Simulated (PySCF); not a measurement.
C5H12Si. Atoms are numbered in the order given.

```xyz
18

Si     2.2326     0.4609     0.5424
C      0.7743    -0.7404     0.5115
C     -0.3443    -0.3368    -0.4408
C     -1.6802    -1.1259    -0.4367
C     -2.4162     0.2086    -0.6936
C     -1.1689     0.9463    -0.1561
H      2.8153     0.6048    -0.8283
H      3.3020    -0.0333     1.4633
H      1.7997     1.8143     1.0090
H      1.1607    -1.7421     0.2450
H      0.3766    -0.8305     1.5402
H      0.0414    -0.2929    -1.4769
H     -1.8947    -1.5133     0.5743
H     -1.8037    -1.9475    -1.1612
H     -3.3784     0.3781    -0.1851
H     -2.5549     0.3895    -1.7719
H     -1.2460     1.1212     0.9314
H     -0.8621     1.8884    -0.6394
```

Geometry: r2SCAN-D4/def2-SVP. Other conformers were not sampled.

Method: PBE/def2-TZVP (PySCF).

ESP charges are fitted to the potential on shells at 1.4 to 2.0 van der Waals radii. Atomic charges (e):

```json
[
 {"atom": "Si1", "Löwdin": "0.24", "meta-Löwdin": "0.42", "ESP fit": "0.28", "Mulliken": "0.13", "IAO": "0.55"},
 {"atom": "C2", "Löwdin": "-0.39", "meta-Löwdin": "-0.43", "ESP fit": "-0.57", "Mulliken": "-0.30", "IAO": "-0.54"},
 {"atom": "C3", "Löwdin": "-0.27", "meta-Löwdin": "-0.06", "ESP fit": "0.39", "Mulliken": "-0.06", "IAO": "-0.10"},
 {"atom": "C4", "Löwdin": "-0.23", "meta-Löwdin": "-0.21", "ESP fit": "-0.31", "Mulliken": "-0.16", "IAO": "-0.27"},
 {"atom": "C5", "Löwdin": "-0.25", "meta-Löwdin": "-0.21", "ESP fit": "-0.03", "Mulliken": "-0.15", "IAO": "-0.27"},
 {"atom": "C6", "Löwdin": "-0.23", "meta-Löwdin": "-0.22", "ESP fit": "-0.31", "Mulliken": "-0.19", "IAO": "-0.27"},
 {"atom": "H7", "Löwdin": "-0.03", "meta-Löwdin": "-0.09", "ESP fit": "-0.08", "Mulliken": "-0.03", "IAO": "-0.11"},
 {"atom": "H8", "Löwdin": "-0.03", "meta-Löwdin": "-0.08", "ESP fit": "-0.07", "Mulliken": "-0.03", "IAO": "-0.11"},
 {"atom": "H9", "Löwdin": "-0.03", "meta-Löwdin": "-0.08", "ESP fit": "-0.09", "Mulliken": "-0.03", "IAO": "-0.11"},
 {"atom": "H10", "Löwdin": "0.15", "meta-Löwdin": "0.12", "ESP fit": "0.15", "Mulliken": "0.11", "IAO": "0.15"},
 {"atom": "H11", "Löwdin": "0.15", "meta-Löwdin": "0.12", "ESP fit": "0.17", "Mulliken": "0.11", "IAO": "0.14"},
 {"atom": "H12", "Löwdin": "0.15", "meta-Löwdin": "0.10", "ESP fit": "0.02", "Mulliken": "0.07", "IAO": "0.13"},
 {"atom": "H13", "Löwdin": "0.14", "meta-Löwdin": "0.10", "ESP fit": "0.09", "Mulliken": "0.07", "IAO": "0.13"},
 {"atom": "H14", "Löwdin": "0.12", "meta-Löwdin": "0.10", "ESP fit": "0.07", "Mulliken": "0.10", "IAO": "0.13"},
 {"atom": "H15", "Löwdin": "0.12", "meta-Löwdin": "0.11", "ESP fit": "0.05", "Mulliken": "0.09", "IAO": "0.13"},
 {"atom": "H16", "Löwdin": "0.13", "meta-Löwdin": "0.11", "ESP fit": "0.05", "Mulliken": "0.08", "IAO": "0.14"},
 {"atom": "H17", "Löwdin": "0.14", "meta-Löwdin": "0.10", "ESP fit": "0.12", "Mulliken": "0.08", "IAO": "0.13"},
 {"atom": "H18", "Löwdin": "0.12", "meta-Löwdin": "0.11", "ESP fit": "0.08", "Mulliken": "0.10", "IAO": "0.13"}
]
```

Computed Mayer and Wiberg (Löwdin basis) orders of the bonds:
| bond | Mayer | Wiberg |
|---|---|---|
| Si1–C2 | 1.02 | 1.18 |
| C2–C3 | 0.98 | 1.23 |
| C3–C4 | 1.02 | 1.11 |
| C4–C5 | 1.05 | 1.18 |
| C3–C6 | 1.04 | 1.12 |
| C5–C6 | 1.05 | 1.18 |
| Si1–H7 | 0.95 | 0.95 |
| Si1–H8 | 0.95 | 0.95 |
| Si1–H9 | 0.95 | 0.95 |
| C2–H10 | 0.93 | 0.83 |
| C2–H11 | 0.92 | 0.83 |
| C3–H12 | 0.94 | 0.79 |
| C4–H13 | 0.93 | 0.85 |
| C4–H14 | 0.95 | 0.88 |
| C5–H15 | 0.94 | 0.88 |
| C5–H16 | 0.94 | 0.86 |
| C6–H17 | 0.93 | 0.85 |
| C6–H18 | 0.95 | 0.88 |
